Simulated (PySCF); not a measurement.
Isomers of CH12O2Si5, mass 195.968 u with the commonest isotopes. Method: PBE0/pcSseg-1 in PySCF (dipole) on a GFN2-xTB geometry, gas phase. One conformer each, none proved a minimum here; rigid rotors.

Problem. Order these by rotational constant B, smallest first.
A. `[SiH3:1][O:2][SiH2:3][Si@@H:4]1[CH2:5][Si@H:6]([SiH3:7])[O:8]1` with Si1–O2–Si3–Si4 -178°, O2–Si3–Si4–C5 -104°
B. `[SiH3:1][Si:2]1([SiH3:3])[O:4][SiH2:5][O:6][CH2:7][SiH2:8]1` with Si1–Si2–O4–Si5 130°, Si2–O4–Si5–O6 -4°, O4–Si5–O6–C7 -43°, Si5–O6–C7–Si8 67°
C. `[CH3:1][O:2][Si@H:3]1[SiH2:4][Si@@H:5]([O:6][SiH3:7])[SiH2:8]1` with C1–O2–Si3–Si4 -53°, Si4–Si5–O6–Si7 40°, O2–Si3–Si4–Si5 109°, Si3–Si4–Si5–O6 -104°, Si4–Si5–Si8–Si3 -6°, O2–Si3–Si8–Si5 -110°
D. `[OH:1][SiH2:2][Si@:3]1([SiH3:4])[SiH2:5][CH2:6][O:7][SiH2:8]1` with H–O1–Si2–Si3 180°, O1–Si2–Si3–Si4 15°, Si2–Si3–Si5–C6 -132°, Si3–Si5–C6–O7 30°, Si5–C6–O7–Si8 -44°, C6–O7–Si8–Si3 29°
E. `[CH3:1][O:2][Si@@H:3]1[SiH2:4][SiH2:5][SiH2:6][Si@@H:7]1[OH:8]` with C1–O2–Si3–Si4 -59°, Si6–Si7–O8–H -158°, O2–Si3–Si4–Si5 -109°, Si3–Si4–Si5–Si6 -8°, Si4–Si5–Si6–Si7 14°, Si5–Si6–Si7–O8 103°

Solution. A (330.7 MHz), D (562.5 MHz), B (614.3 MHz), C (634.6 MHz), E (718.8 MHz).

Problem. Order these by dipole moment, smallest first.
A. `[SiH3:1][Si:2]1([SiH3:3])[O:4][SiH2:5][O:6][CH2:7][SiH2:8]1` with Si1–Si2–O4–Si5 130°, Si2–O4–Si5–O6 -4°, O4–Si5–O6–C7 -43°, Si5–O6–C7–Si8 67°
B. `[CH3:1][O:2][Si@H:3]1[SiH2:4][Si@@H:5]([O:6][SiH3:7])[SiH2:8]1` with C1–O2–Si3–Si4 -53°, Si4–Si5–O6–Si7 40°, O2–Si3–Si4–Si5 109°, Si3–Si4–Si5–O6 -104°, Si4–Si5–Si8–Si3 -6°, O2–Si3–Si8–Si5 -110°
C. `[SiH3:1][O:2][SiH2:3][Si@@H:4]1[CH2:5][Si@H:6]([SiH3:7])[O:8]1` with Si1–O2–Si3–Si4 -178°, O2–Si3–Si4–C5 -104°
D. `[OH:1][SiH2:2][Si@:3]1([SiH3:4])[SiH2:5][CH2:6][O:7][SiH2:8]1` with H–O1–Si2–Si3 180°, O1–Si2–Si3–Si4 15°, Si2–Si3–Si5–C6 -132°, Si3–Si5–C6–O7 30°, Si5–C6–O7–Si8 -44°, C6–O7–Si8–Si3 29°
E. `[CH3:1][O:2][Si@@H:3]1[SiH2:4][SiH2:5][SiH2:6][Si@@H:7]1[OH:8]` with C1–O2–Si3–Si4 -59°, Si6–Si7–O8–H -158°, O2–Si3–Si4–Si5 -109°, Si3–Si4–Si5–Si6 -8°, Si4–Si5–Si6–Si7 14°, Si5–Si6–Si7–O8 103°

Solution. B (0.70 D), A (1.10 D), C (1.55 D), D (1.95 D), E (2.31 D).

Problem. Order these by out-of-plane moment Σ m c² = (Ia + Ib − Ic)/2, smallest first.
A. `[SiH3:1][Si:2]1([SiH3:3])[O:4][SiH2:5][O:6][CH2:7][SiH2:8]1` with Si1–Si2–O4–Si5 130°, Si2–O4–Si5–O6 -4°, O4–Si5–O6–C7 -43°, Si5–O6–C7–Si8 67°
B. `[CH3:1][O:2][Si@H:3]1[SiH2:4][Si@@H:5]([O:6][SiH3:7])[SiH2:8]1` with C1–O2–Si3–Si4 -53°, Si4–Si5–O6–Si7 40°, O2–Si3–Si4–Si5 109°, Si3–Si4–Si5–O6 -104°, Si4–Si5–Si8–Si3 -6°, O2–Si3–Si8–Si5 -110°
C. `[CH3:1][O:2][Si@@H:3]1[SiH2:4][SiH2:5][SiH2:6][Si@@H:7]1[OH:8]` with C1–O2–Si3–Si4 -59°, Si6–Si7–O8–H -158°, O2–Si3–Si4–Si5 -109°, Si3–Si4–Si5–Si6 -8°, Si4–Si5–Si6–Si7 14°, Si5–Si6–Si7–O8 103°
D. `[SiH3:1][O:2][SiH2:3][Si@@H:4]1[CH2:5][Si@H:6]([SiH3:7])[O:8]1` with Si1–O2–Si3–Si4 -178°, O2–Si3–Si4–C5 -104°
E. `[OH:1][SiH2:2][Si@:3]1([SiH3:4])[SiH2:5][CH2:6][O:7][SiH2:8]1` with H–O1–Si2–Si3 180°, O1–Si2–Si3–Si4 15°, Si2–Si3–Si5–C6 -132°, Si3–Si5–C6–O7 30°, Si5–C6–O7–Si8 -44°, C6–O7–Si8–Si3 29°

Solution. D (66.65 u·Å²), C (71.67 u·Å²), B (191.03 u·Å²), E (205.48 u·Å²), A (233.39 u·Å²).

| SMILES | point group | Ia (u·Å²) | Ib (u·Å²) | Ic (u·Å²) | κ | μa (D) | μb (D) | μc (D) |
| --- | --- | --- | --- | --- | --- | --- | --- | --- |
| O[SiH2][Si@]1([SiH3])[SiH2]CO[SiH2]1 | C1 | 461.93 | 898.38 | 949.35 | -0.89 | 1.76 | 0.59 | 0.60 |
| [SiH3][Si]1([SiH3])O[SiH2]OC[SiH2]1 | C1 | 509.88 | 822.69 | 865.78 | -0.85 | 0.10 | 0.91 | 0.59 |
| CO[Si@H]1[SiH2][Si@@H](O[SiH3])[SiH2]1 | – | 492.83 | 796.32 | 907.09 | -0.67 | 0.58 | 0.38 | 0.02 |
| [SiH3]O[SiH2][Si@@H]1C[Si@H]([SiH3])O1 | C1 | 230.00 | 1527.98 | 1624.69 | -0.98 | 0.57 | 0.16 | 1.43 |
| CO[Si@@H]1[SiH2][SiH2][SiH2][Si@@H]1O | C1 | 499.53 | 703.05 | 1059.24 | -0.10 | 2.26 | 0.43 | 0.17 |

Time and hardware: 5 timed runs behind this (PBE0/pcSseg-1 NMR shielding; inputs of 20 atoms) took 72 s to 2.3 min of wall time each (median 1.7 min), on one thread of various AMD EPYC, Arm Neoverse and Intel Xeon processors. The hosts were shared with other jobs.
